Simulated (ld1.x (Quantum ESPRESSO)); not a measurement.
**gadolinium (Gd) TM semilocal: all-electron and pseudo phase curves**

ld1.x (Quantum ESPRESSO) 7.5 input, shortened:

```
&input
   title='Gd', zed=64., rel=1, dft='REVPBE', iswitch=3,
   config='[Xe] 4f7 5d1.5 6s1.5 6p0'
 /
 &inputp
   pseudotype=1, tm=.true., lloc=3,
   nlcc=.true., rcore=1.00
 /
4
5S  1  0   2.00   0.00  2.20  2.20  0.0
5P  2  1   6.00   0.00  1.80  1.80  0.0
5D  3  2   1.50   0.00  3.15  3.15  0.0
4F  4  3   7.00   0.00  1.20  1.20  0.0
 &test
   configts(1)='4f7 5s2 5p6 5d1.5 6s1.5 6p0'
 /
```

Occupied shells without a wave of their own: 6s. They enter only through the test configuration that unscreens the potential, and ld1.x also counts them in the model core charge.

The phase is arctan(r·u′/u) with u = r·R(r), unwrapped; energies in Ry, scanned from -6 to 5 Ry. A pole is an energy at which the radial function vanishes at the test radius. The pseudo phase is shifted by a multiple of π to meet the all-electron one at the reference energy, and phase errors are pseudo minus all-electron; the curves can meet again beyond the range given. Levels narrower than the energy grid can be missing from the lists of poles.

Q: For each channel, where are the poles, and over which energies does the pseudopotential scatter like the atom?

A:

| channel | radius (bohr) | reference energy (Ry) | poles, all-electron | poles, pseudo | unbroken range about the reference energy with phases within 0.05 rad | phase error 1 Ry above the reference energy (rad) |
| --- | --- | --- | --- | --- | --- | --- |
| s | 3.40 | -3.60 | -3.58, 1.25 | -3.58, 0.55, 4.58 | not even at the reference energy | -0.001 |
| p | 3.40 | -1.95 | -1.90, 2.26 | -1.90, 2.17 | not even at the reference energy | -0.000 |
| d | 3.40 | -0.15 | 0.27, 4.11 | 0.27, 4.13 | below 1.6 | +0.006 |
| f | 3.40 | -0.58 | -0.57, 2.53 | -0.56, 2.59 | not even at the reference energy | +0.003 |

The potential misses its own reference levels by up to 1.2 eV, so it is not fit for use. ld1.x takes every shell without a wave as core, so the model core holds the 6s electrons as well and exchange and correlation see them twice. This cancels in the reference configuration, but the file is broken for other ones, and its errors say nothing about a proper core correction.

Phases in the f channel:

| E (Ry) | all-electron | pseudo |
| --- | --- | --- |
| -6.00 | 1.455 | 1.455 |
| -5.74 | 1.453 | 1.453 |
| -5.48 | 1.450 | 1.451 |
| -5.22 | 1.448 | 1.448 |
| -4.96 | 1.445 | 1.445 |
| -4.70 | 1.442 | 1.442 |
| -4.44 | 1.439 | 1.439 |
| -4.18 | 1.435 | 1.435 |
| -3.92 | 1.431 | 1.431 |
| -3.66 | 1.427 | 1.427 |
| -3.40 | 1.422 | 1.422 |
| -3.14 | 1.417 | 1.417 |
| -2.88 | 1.411 | 1.411 |
| -2.62 | 1.405 | 1.405 |
| -2.36 | 1.398 | 1.398 |
| -2.10 | 1.390 | 1.390 |
| -1.84 | 1.380 | 1.380 |
| -1.58 | 1.369 | 1.369 |
| -1.32 | 1.355 | 1.355 |
| -1.06 | 1.337 | 1.337 |
| -0.80 | 1.308 | 1.309 |
| -0.54 | -1.754 | -1.743 |
| -0.28 | -1.856 | -1.855 |
| -0.02 | -1.905 | -1.904 |
| 0.24 | -1.972 | -1.970 |
| 0.50 | -2.081 | -2.078 |
| 0.76 | -2.298 | -2.289 |
| 1.02 | -2.825 | -2.795 |
| 1.28 | -3.741 | -3.702 |
| 1.54 | -4.263 | -4.242 |
| 1.80 | -4.481 | -4.467 |
| 2.06 | -4.594 | -4.583 |
| 2.32 | -4.667 | -4.657 |
| 2.58 | -4.722 | -4.711 |
| 2.84 | -4.769 | -4.757 |
| 3.10 | -4.817 | -4.801 |
| 3.36 | -4.873 | -4.849 |
| 3.62 | -4.949 | -4.911 |
| 3.88 | -5.080 | -5.004 |
| 4.14 | -5.385 | -5.181 |
| 4.40 | -6.312 | -5.652 |
| 4.66 | -7.218 | -6.747 |
| 4.92 | -7.513 | -7.346 |

Run time: the run behind this took 2 s of wall time on one thread (processor not recorded).
